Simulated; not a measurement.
Results of a calculation; reference values are marked as such.
All-electron atom: Ge4+ in [Ne] 3s1.5 3p6 3d10 4p0.5 (fractional occupations, a model configuration). Level of theory: scalar-relativistic Kohn-Sham, exchange-only r2SCAN, spin-unpolarised, spherical densities, finite nucleus; meta-GGA in the generalised Kohn-Sham scheme; Fermi nuclear charge, rms radius 4.0742 fm (a radial shooting solver on a logarithmic mesh with Libxc functionals).

Normalised radial functions P(r) = r R(r), r in bohr:

| r | 2s |
|---|---|
| 0.004521 | 0.4659 |
| 0.005179 | 0.5201 |
| 0.005886 | 0.5751 |
| 0.006744 | 0.6375 |
| 0.007665 | 0.6994 |
| 0.008781 | 0.7679 |
| 0.009981 | 0.8338 |
| 0.01143 | 0.9037 |
| 0.013 | 0.9674 |
| 0.01489 | 1.0299 |
| 0.01692 | 1.0805 |
| 0.01939 | 1.1213 |
| 0.02204 | 1.1426 |
| 0.02525 | 1.1409 |
| 0.02869 | 1.1105 |
| 0.03287 | 1.0407 |
| 0.03736 | 0.9334 |
| 0.0428 | 0.7695 |
| 0.04865 | 0.5645 |
| 0.05574 | 0.2915 |
| 0.06335 | -0.0147 |
| 0.07258 | -0.3842 |
| 0.08249 | -0.7599 |
| 0.0945 | -1.1673 |
| 0.1074 | -1.5335 |
| 0.1231 | -1.8735 |
| 0.1399 | -2.1185 |
| 0.1602 | -2.2716 |
| 0.1821 | -2.2984 |
| 0.2086 | -2.1978 |
| 0.2371 | -1.9933 |
| 0.2717 | -1.6877 |
| 0.3088 | -1.3544 |
| 0.3538 | -0.9966 |
| 0.4021 | -0.6943 |
| 0.4606 | -0.4346 |
| 0.5236 | -0.2557 |
| 0.5998 | -0.1307 |
| 0.6817 | -0.0622 |
| 0.781 | -0.0247 |
| 0.8877 | -0.0090 |
| 1.017 | -0.0026 |
| 1.156 | -0.0007 |
| 1.324 | -0.0001 |
| 1.505 | 0.0000 |
| 1.724 | 0.0000 |
| 1.96 | 0.0000 |
| 2.245 | 0.0000 |
| 2.552 | 0.0000 |
| 2.924 | 0.0000 |
| 3.323 | 0.0000 |
| 3.807 | 0.0000 |
| 4.327 | 0.0000 |
| 4.957 | 0.0000 |
| 5.634 | 0.0000 |
| 6.455 | 0.0000 |

2s: eigenvalue -1440.9 eV, 1 radial node at r = 0.0630 bohr, <r> = 0.210 bohr, 90 % of the charge inside 0.324 bohr.

Timing: the run behind this took 0.1 s of wall time on one thread of Arm Neoverse N1. The host was shared, so the time is rough.
